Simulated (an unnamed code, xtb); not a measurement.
**Isomers of C4H5ClF2Si in order of energy**

3 gas-phase structures of C4H5ClF2Si, from a drawn sample of its isomers (lower ones may exist). Each was relaxed with GFN2-xTB; where two conformers were screened, the lower at r2SCAN-D4/def2-SVP is listed:

A. `FC1=CC[Si@@H](F)[C@H]1Cl`, a singlet
B. `CC#C[Si](F)(F)CCl`, a singlet
C. `F/C(Cl)=C(\F)[C@@H]1C[SiH2]1`, a singlet

**Question.** Estimate their order in r2SCAN-D4/def2-SVP energy at these geometries, lowest first.

**Answer.** Calculated order at r2SCAN-D4/def2-SVP: B (0.0), A (24.9), C (101.5) kcal/mol.

Energies above the lowest of each column, in kcal/mol; the last columns are at B3LYP-D3(BJ)/def2-SVP geometries:

```tsv
structure	GFN2-xTB	HF/STO-3G	r2SCAN-D4/def2-SVP	B3LYP-D3(BJ)/def2-SVP	CCSD(T)/def2-SVP + ΔMP2/def2-TZVPP
B	0.0	12.7	0.0	0.0	0.0
A	11.4	0.0	24.9	26.6	36.7
C	79.0	77.1	101.5	105.2	123.7
```

CCSD(T)/def2-SVP + ΔMP2/def2-TZVPP puts B lowest; HF/STO-3G picks A. Flexible structures stand in one conformer each, not always the lowest. The ΔMP2 step shifts differences by up to 13.3 kcal/mol, which makes them less sure. ΔMP2 is the change of the MP2 energy from the smaller to the larger basis.

Programs: unnamed code, xtb 6.7.1.

Wall times with 13 atoms in the input: unnamed code (15 runs), 0.24 to 36 s each. They ran on 4 threads of Arm Neoverse V1. The times give a sense of scale. The hosts were shared with other jobs. The unnamed code was a development build.
